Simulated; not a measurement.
`S[SiH2][SiH2]CCl` + `B[SiH](O)F` → `B[SiH2]CCl` + `O[SiH](F)[SiH2]S`  (redistribution)

Program: an electronic-structure code. Geometries: PBE0-D4/def2-TZVP. ΔE: electronic, gas phase. CCSD(T)/CBS is the MP2 limit (def2-TZVPP, def2-QZVPP) plus CCSD(T) − MP2 in def2-TZVPP, frozen cores. One conformer a species, not always the lowest. Close contacts that the SMILES don't draw, and that count in the energies: Cl···B 2.22 Å in `B[SiH2]CCl`.

```csv
level,ΔE (kJ/mol)
CCSD(T)/def2-TZVPP,-2.3
CCSD/CBS(def2),4.4
```

**Question.** What does CCSD(T)/CBS give? (Estimate.)

**Answer.** Computed: -3.2 kJ/mol. The listed levels differ from it by 0.9, 7.6 kJ/mol.

Largest T1 diagnostic among the species: 0.013.

The D4 term adds −6.9 kJ/mol with B3LYP and −3.3 kJ/mol with PBE0; it sums over pairs of atoms, weighted by their polarisabilities, and B3LYP, whose exchange is more repulsive, gets the larger term. In def2-TZVPP, CCSD(T) changes the Hartree–Fock value by −40.1 kJ/mol (the triples alone add −7.6 kJ/mol) and MP2 changes it by −43.9 kJ/mol.

B3LYP here is the variant with VWN-RPA as its local correlation; programs differ in this.

CCSD(T)/CBS has its own doubt, a few kJ/mol and more with outer-core shells, so smaller differences from it don't rank the levels.

Wall-clock times of runs on species here (8 to 12 atoms): PBE0-D4/def2-TZVPP single point (4 runs), 3 to 4.3 s each; CCSD(T)/def2-TZVPP single point (4 runs), 68 s to 3.5 min each. They ran on 2 to 4 threads of Arm Neoverse V1 or Arm Neoverse V2. The hosts were shared with other jobs. The program was a development build.
